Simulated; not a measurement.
Reactions of `OC([SiH3])BF`.

Computed with an electronic-structure code on PBE0-D4/def2-TZVP structures; ΔE is electronic, products minus reactants. CCSD(T)/CBS adds triple-zeta CCSD(T) − MP2 to the extrapolated MP2 energy (def2 sets, frozen cores). This one scheme is used for every species. Functionals use def2-TZVPP. B3LYP here is the variant with VWN-RPA as its local correlation; programs differ in this. For As, Br, Ga, Ge, Se outer-core shells are correlated without core-valence functions, which leaves a few kJ/mol of doubt a bond. Scalar relativity is left out up to krypton. Each species was taken in one conformer, which may not be the lowest.

| reaction | B3LYP-D4 (kJ/mol) | PBE0-D4 (kJ/mol) | MP2/CBS(def2) (kJ/mol) | B2PLYP (kJ/mol) | CCSD(T)/CBS(def2) (kJ/mol) |
| --- | --- | --- | --- | --- | --- |
| `OC([SiH3])BF` + `[CH3][Al]([OH])[SiH3]` → `[CH3][Al]([SiH3])[O][SiH3]` + `OCBF` | -120 | -108 | -120 | -122 | -118 |
| `OC([SiH3])BF` + `O[Si](O)(O)F` → `O[Si](O)(F)O[SiH3]` + `OCBF` | -116 | -104 | -116 | -118 | -115 |
| `OC([SiH3])BF` + H₂S → `OC([SiH3])S` + `BF` | 63 | 67 | 57 | 63 | 61 |
| `OC([SiH3])BF` + `[GeH3][SeH]` → `[SiH3][Se][GeH3]` + `OCBF` | -73 | -76 | -84 | -74 | -79 |
| `OC([SiH3])BF` + `O[AsH2]` → `[SiH3]O[AsH2]` + `OCBF` | -103 | -92 | -105 | -106 | -103 |
| `OC([SiH3])BF` + HBr → `OC([SiH3])Br` + `BF` | 46 | 53 | 43 | 45 | 47 |
| `OC([SiH3])BF` + `NCN[SiH3]` → `NC([SiH3])N[SiH3]` + `OCBF` | 17 | 18 | 18 | 22 | 18 |
| `OC([SiH3])BF` + `[OH][GaH2]` → `[SiH3][O][GaH2]` + `OCBF` | -111 | -101 | -112 | -115 | -110 |

Largest T1 diagnostic: 0.015, for `[OH][GaH2]`.

Wall-clock times of runs on species here (2 to 15 atoms): PBE0-D4/def2-TZVPP single point (19 runs), 0.25 to 8 s each on 2 to 4 threads, plus one NVIDIA H100 GPU for one of the runs; PBE0-D4/def2-TZVP vibrational analysis (15 runs), 2.1 s to 3.5 min each on 2 to 4 threads. They ran on various AMD EPYC, Arm Neoverse and Intel Xeon processors (where recorded). Some hosts and some GPUs were shared, so the times are rough. The program was a development build.
